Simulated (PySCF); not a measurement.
Bk⁵⁷⁺: ionisation energy

Bk⁵⁷⁺ [Kr] 4d4 (5D) → Bk⁵⁸⁺ [Kr] 4d3 (4F), as a difference of total energies. Computed with PySCF 2.14 in an even-tempered Gaussian basis (18 s from 8.6 bohr⁻², ratio 2.5; 14 p from 11 bohr⁻², ratio 2.5; 8 d from 11 bohr⁻², ratio 2.5; 4 f from 47 bohr⁻², ratio 2.7; 3 g from 71 bohr⁻², ratio 2.7), with the spin-free X2C one-electron Hamiltonian (Gaussian nucleus). Correlated levels: outer shells: [Ar] 3d10 frozen; virtual orbitals above 40 to 60 times the deepest correlated orbital energy dropped. The calculations carry no spin-orbit coupling.

| method | ionisation energy (eV) |
| --- | --- |
| UHF | 3591.5 |
| LDA | 3592.6 |
| PBE | 3592.4 |
| PBE0 | 3592.7 |
| r2SCAN | 3592.4 |
| MP2 (outer shells) | 3591.5 |
| SCS-MP2 (outer shells) | 3591.3 |

Spin-orbit coupling is strong in these open shells (close to jj coupling). The scalar numbers leave it out and a first-order estimate fails, so it can dominate the gap to the real levels.

Breit and QED terms and the two-electron picture change are absent.

For comparison: 3630 ± 6 eV (theoretical estimate listed by NIST; NIST Atomic Spectra Database, ionization energies).
